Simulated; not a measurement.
One change: `C#C[SiH2]C[SiH3]` becomes `C#C[SiH2][AlH][Cl]`.

PBE0-D4/def2-TZVP geometries, multiplicity 1. Each molecule was computed in one conformer, which needn't be the lowest.

```tsv
property	`C#C[SiH2]C[SiH3]`
size of the dipole moment (ωB97M-V/def2-TZVPP) / D	1.16
HOMO energy (PBE/def2-TZVPP) / eV	-6.98
LUMO energy (PBE0/def2-TZVPP) / eV	-0.24
HOMO–LUMO gap (ωB97M-V/def2-TZVPP) / eV	11.96
size of the dipole moment (PBE/def2-TZVPP) / D	1.13
HOMO–LUMO gap (PBE0/def2-TZVPP) / eV	7.93
```

(1) Give the same properties after the change, and the shifts. (Estimate.)

## Answers

(1) The calculation gave: 
```json
{"property": "size of the dipole moment (ωB97M-V/def2-TZVPP) / D", "`C#C[SiH2][AlH][Cl]`": "1.57", "shift": "0.41"}
{"property": "HOMO energy (PBE/def2-TZVPP) / eV", "`C#C[SiH2][AlH][Cl]`": "-6.46", "shift": "0.52"}
{"property": "LUMO energy (PBE0/def2-TZVPP) / eV", "`C#C[SiH2][AlH][Cl]`": "-2.05", "shift": "-1.81"}
{"property": "HOMO–LUMO gap (ωB97M-V/def2-TZVPP) / eV", "`C#C[SiH2][AlH][Cl]`": "9.17", "shift": "-2.79"}
{"property": "size of the dipole moment (PBE/def2-TZVPP) / D", "`C#C[SiH2][AlH][Cl]`": "1.42", "shift": "0.29"}
{"property": "HOMO–LUMO gap (PBE0/def2-TZVPP) / eV", "`C#C[SiH2][AlH][Cl]`": "5.50", "shift": "-2.43"}
```

With PBE0 the HOMO rises by 0.63 eV and the LUMO falls by 1.81 eV, so the gap narrows by about 2.44 eV. PBE moves the HOMO by 0.52 eV and ωB97M-V by 0.87 eV. Dipoles are sizes alone; their direction can turn.

Positive LUMOs are unbound, so they and the gaps depend on the basis.

Wall times of runs on species here (9 to 13 atoms): PBE0-D4/def2-TZVPP single point (2 runs), 1.8 to 3.7 s each; B97M-V/def2-TZVPP single point, 3.9 s; wB97M-V/def2-TZVPP single point (2 runs), 6.5 to 15 s each; PBE0-D4/def2-TZVP relaxation (2 runs), 21 s to 2.3 min each; PBE0-D4/def2-TZVP vibrational analysis, 88 s. They ran on 4 threads of Arm Neoverse V1 (where recorded). Some hosts were shared, so the times are rough. The program was a development build.
